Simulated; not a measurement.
Task: U3+, 89 electrons, occupied as [Hg] 5f3 6p5 7p1 (not the ground configuration). Method: Dirac Kohn-Sham, PBEsol, spin-unpolarised, spherical densities, point nucleus; open shells are shared between the two j in proportion to 2j + 1; computed with a radial shooting solver on a logarithmic mesh with Libxc functionals. Some entries of the table are withheld. Estimate them.

orbital      occ.  eigenvalue (hartree)  r(max) (bohr)
1s1/2           2             -4256.567            (1)
2s1/2           2             -795.7868        0.04853
2p1/2           2             -767.2355        0.03464
2p3/2           4             -626.5625        0.04358
3s1/2           2             -201.6378         0.1370
3p1/2           2             -188.6995         0.1268
3p3/2           4             -156.2875         0.1446
3d3/2           4             -135.8662         0.1112
3d5/2           6             -129.2924         0.1159
4s1/2           2             -52.13585         0.3049
4p1/2           2             -46.31663         0.3009
4p3/2           4             -37.86323         0.3355
4d3/2           4             -28.61492         0.3232
4d5/2           6             -27.06107         0.3332
4f5/2           6             -14.90478         0.2833
4f7/2           8             -14.49999         0.2877
5s1/2           2             -12.38860         0.6339
5p1/2           2             -10.13200            (2)
5p3/2           4              -8.12868            (3)
5d3/2           4              -4.83421            (4)
5d5/2           6              -4.53726            (5)
6s1/2           2              -2.76817          1.346
6p1/2     1.66667              -2.10076          1.464
6p3/2     3.33333              -1.74722          1.644
5f5/2     1.28571              -1.14608          1.045
5f7/2     1.71429              -1.11215          1.064
7p1/2    0.333333              -0.71419          3.437
7p3/2    0.666667              -0.64493          3.803

Result: 
(1) 1s1/2 r(max) (bohr): 0.008112
(2) 5p1/2 r(max) (bohr): 0.6525
(3) 5p3/2 r(max) (bohr): 0.7246
(4) 5d3/2 r(max) (bohr): 0.7840
(5) 5d5/2 r(max) (bohr): 0.8077

Run time: the run behind this took 0.22 s on one thread (processor not recorded).
